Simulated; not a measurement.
One change: `O=C=CCBr` becomes `N#CC=C=O`.

PBE0-D4/def2-TZVP geometries, multiplicity 1. Each molecule was computed in one conformer, which needn't be the lowest.

Scalar relativity is left out up to krypton. Spin–orbit coupling is left out; it splits and shifts lone-pair levels of the heavy atoms by tenths of an eV.

```tsv
property	`O=C=CCBr`
LUMO energy (ωB97M-V/def2-TZVPP) / eV	0.80
HOMO–LUMO gap (B3LYP/def2-TZVPP) / eV	5.23
size of the dipole moment (ωB97M-V/def2-TZVPP) / D	1.91
size of the dipole moment (B3LYP/def2-TZVPP) / D	1.94
HOMO energy (ωB97M-V/def2-TZVPP) / eV	-9.29
HOMO energy (PBE/def2-TZVPP) / eV	-6.01
```

Question: Give the same properties after the change, and the shifts. (Estimate.)

Answer: The calculation gave: 
```csv
property,`N#CC=C=O`,shift
LUMO energy (ωB97M-V/def2-TZVPP) / eV,0.19,-0.61
HOMO–LUMO gap (B3LYP/def2-TZVPP) / eV,5.23,0.00
size of the dipole moment (ωB97M-V/def2-TZVPP) / D,3.72,1.81
size of the dipole moment (B3LYP/def2-TZVPP) / D,3.71,1.77
HOMO energy (ωB97M-V/def2-TZVPP) / eV,-10.00,-0.71
HOMO energy (PBE/def2-TZVPP) / eV,-6.69,-0.68
```

The zero-point energy changes by -53.1 kJ/mol with -6 modes. Dipoles are sizes alone; their direction can turn.

Positive LUMOs are unbound, so they and the gaps depend on the basis.

B3LYP here is the variant with VWN-RPA as its local correlation; programs differ in this.

Wall-clock times of runs on species here (6 to 8 atoms): PBE0-D4/def2-TZVPP single point (2 runs), 0.85 to 1 s each; B97M-V/def2-TZVPP single point (2 runs), 2.1 to 3 s each; PBE0-D4/def2-TZVP relaxation (2 runs), 11 s each; PBE0-D4/def2-TZVP vibrational analysis (2 runs), 32 to 38 s each. They ran on 4 threads of AMD EPYC 9R45 or Arm Neoverse V1. The hosts were shared with other jobs. The program was a development build.
